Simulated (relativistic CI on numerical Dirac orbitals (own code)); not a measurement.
## Pu4+: 6s photoemission

Computed with this model: Dirac-Coulomb-Breit CI, separate exchange-only KLI orbitals for each configuration, a model potential for QED, valence Slater integrals scaled by 0.8, multiplet model of photoemission in the sudden approximation; configurations [Rn] 5f4 → [Xe] 4f14 5d10 5f4 6s 6p6; 300 K; Lorentzian 2 eV and Gaussian 0.6 eV FWHM. Energies are those of the free ion, without screening or charge transfer. The energies are binding energies and can lie tens of eV above those of solids. Without intra-shell correlation the exchange splitting of an s hole comes out too large, often by half or more. S is read from ⟨S²⟩ = S(S + 1).

Computed curve for free ion, scaled to 100 at the maximum (points under 2 are left out and the grid is thinned):

```tsv
Energy (eV)	Intensity
89.4	2.0
89.8	2.2
90.0	2.3
90.4	2.6
90.6	2.7
91.0	3.1
91.2	3.2
91.6	3.7
91.8	3.9
92.2	4.5
92.6	5.2
92.8	5.6
93.2	6.6
93.4	7.1
93.8	8.6
94.0	9.5
94.4	11.8
94.8	15.1
95.0	17.3
95.4	23.1
95.6	27.1
96.0	38.4
96.2	46.2
96.6	66.4
96.8	77.9
97.2	96.5
97.6	98.4
97.8	92.4
98.2	73.8
98.4	64.8
98.8	51.9
99.0	48.4
99.4	46.5
99.6	47.5
100.0	51.9
100.4	56.2
100.6	56.8
101.0	52.6
101.2	48.1
101.6	37.0
101.8	31.6
102.2	22.9
102.4	19.6
102.8	14.7
103.2	11.3
103.4	10.1
103.8	8.1
104.0	7.3
104.4	6.1
104.6	5.6
105.0	4.7
105.4	4.1
105.6	3.8
106.0	3.3
106.2	3.1
106.6	2.8
106.8	2.6
107.2	2.4
107.4	2.3
107.8	2.0
```

The ground state has S = 1.84, and the centroid lies at 98.57 eV.
